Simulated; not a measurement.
Reactions of `C#CC(=C)[SiH3]`.

Program: an electronic-structure code. Geometries: PBE0-D4/def2-TZVP. ΔE: electronic, gas phase. CCSD(T)/CBS adds triple-zeta CCSD(T) − MP2 to the extrapolated MP2 energy (def2 sets, frozen cores). This one scheme is used for every species, atoms too. DFT in def2-TZVPP. B3LYP here is the variant with VWN-RPA as its local correlation; programs differ in this. No spin–orbit coupling; open shells (•) take unrestricted orbitals. Spin–orbit coupling would lower the free atoms: a little for C, Si. For As, Br outer-core shells are correlated without core-valence functions, so the limit isn't a true one: a few kJ/mol of doubt a bond, and 10 to 20 or more in all where bonds break to atoms. Scalar relativity is left out up to krypton. Each species was taken in one conformer, which may not be the lowest.

| reaction | CCSD/CBS(def2) (kcal/mol) | PBE-D4 (kcal/mol) | B3LYP-D4 (kcal/mol) | ωB97X-V (kcal/mol) |
| --- | --- | --- | --- | --- |
| `C#CC(=C)[SiH3]` + CH₃SH → `C#CC(=C)SC` + SiH₄ | 8.6 | 5.6 | 6.9 | 7.4 |
| `C#CC(=C)[SiH3]` + H₂ → `C#CC=C` + SiH₄ | -5.8 | -3.9 | -4.9 | -5.6 |
| `C#CC(=C)[SiH3]` + `C=C(N)Br` → `C=C(Br)N[SiH3]` + `C#CC=C` | -12.2 | -9.7 | -11.7 | -11.4 |
| `C#CC(=C)[SiH3]` → `C=C1C=C[SiH2]1` | -17.1 | -20.8 | -16.1 | -19.8 |
| `C#CC(=C)[SiH3]` + `C[As](C)C` → `C[As](C)[SiH3]` + `C#CC(=C)C` | -3.9 | -5.8 | -4.3 | -4.2 |
| `C#CC(=C)[SiH3]` + `CCBO` → `CCBO[SiH3]` + `C#CC=C` | -20.9 | -16.3 | -20.0 | -19.9 |
| `C#CC(=C)[SiH3]` + HBr → `C=C([SiH3])Br` + `C#C` | 9.5 | 11.8 | 11.4 | 10.1 |
| `C#CC(=C)[SiH3]` → 4 C• + 6 H• + Si• | 1043.9 | 1088.2 | 1065.6 | 1062.1 |
| `C#CC(=C)[SiH3]` + H₂ → `C#C` + `C=C[SiH3]` | -7.1 | -1.3 | -3.4 | -5.7 |
| `C#CC(=C)[SiH3]` → `C=CC1=C[SiH2]1` | -0.9 | -5.6 | -0.8 | -3.9 |

(1) Give the CCSD(T)/CBS values in the same order. (An estimate is asked.)

Largest T1 diagnostic: 0.013, for `C#C`.

## Answers

(1) The program gave: 7.6, -4.5, -11.9, -17.5, -3.8, -19.9, 9.5, 1061.7, -5.5, -1.2 kcal/mol.

Wall-clock times of runs on species here (2 to 14 atoms): PBE0-D4/def2-TZVPP single point (19 runs), 0.05 to 5.5 s each; PBE-D4/def2-TZVPP single point (19 runs), 0.1 to 6.5 s each; B3LYP-D4/def2-TZVPP single point (19 runs), 0.1 to 9.5 s each; PBE0-D4/def2-TZVP relaxation (19 runs), 0.15 to 86 s each; CCSD(T)/def2-TZVPP single point (19 runs), 0.1 s to 5.9 min each; PBE0-D4/def2-TZVP vibrational analysis (15 runs), 0.15 s to 4.1 min each. They ran on 2 to 4 threads of various AMD EPYC, Arm Neoverse and Intel Xeon processors (where recorded). Some hosts were shared with other jobs. The program was a development build.
